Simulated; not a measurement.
Program: an electronic-structure code.

Input:

```yaml
crystal:
  periodic: [false, false, false]
  atoms:
    - { symbol: O, position_ang: [-1.8044, 0.1571, -0.2907] }
    - { symbol: Si, position_ang: [-0.174, 0.5005, -0.1525] }
    - { symbol: As, position_ang: [0.7257, -1.0262, 1.3101] }
    - { symbol: H, position_ang: [-2.0975, 0.8964, -0.9476] }
    - { symbol: H, position_ang: [0.4759, 0.3584, -1.4841] }
    - { symbol: H, position_ang: [0.0419, 1.8817, 0.358] }
    - { symbol: H, position_ang: [2.2376, -0.6577, 0.8802] }
    - { symbol: H, position_ang: [0.687, -2.1673, 0.2708] }
basis:
  gaussian: { orbitals: def2-SVP }
hamiltonian:
  xc: b3lyp
neb:
  order_check: false
  images: 7
  f_tol: 0.05
  max_iterations: 8
  initial_path: idpp
  final_atoms:
    - { symbol: O, position_ang: [-1.8044, 0.1571, -0.2907] }
    - { symbol: Si, position_ang: [-0.174, 0.5005, -0.1525] }
    - { symbol: As, position_ang: [0.7257, -1.0262, 1.3101] }
    - { symbol: H, position_ang: [-2.0975, 0.8964, -0.9476] }
    - { symbol: H, position_ang: [0.4759, 0.3584, -1.4841] }
    - { symbol: H, position_ang: [0.0419, 1.8817, 0.358] }
    - { symbol: H, position_ang: [0.76056, 0.04251, 2.51968] }
    - { symbol: H, position_ang: [-0.66098, -1.52827, 1.76703] }
  n_images: 5
```

Run as:

```bash
$ dft run input.yaml --threads 1 --pin off --max-ram 2048MiB --backend cpu --events-out ev --progress --plain --runs-dir out
```

Problem. What does the program answer?

Solution. The program refused the input.

```
Error: YAML parse error: error: line 31 column 3: unknown field `n_images`, expected one of images, spring, climbing, order_check, relax_end_points, f_tol, exx_force_gate, max_iterations, max_displacement, density_extrapolation, optimiser, initial_path, freeze_fraction, magnetization_jump, magnetization_bend, levels_near_fermi, parallel_images, constraints, final_atoms
  --> <input>:31:3
   |
29 |     - { symbol: H, position_ang: [0.76056, 0.04251, 2.51968] }
30 |     - { symbol: H, position_ang: [-0.66098, -1.52827, 1.76703] }
31 |   n_images: 5
   |   ^ unknown field `n_images`, expected one of images, spring, climbing, order_check, relax_end_points, f_tol, exx_force_gate, max_iterations, max_displacement, density_extrapolation, optimiser, initial_path, freeze_fraction, magnetization_jump, magnetization_bend, levels_near_fermi, parallel_images, constraints, final_atoms
```

Timing: the B3LYP/def2-SVP path search behind this (8 atoms in its input) lasted 0.01 s of wall time on one thread of Arm Neoverse V2. The host was shared, so the time is rough. The program was a development build.
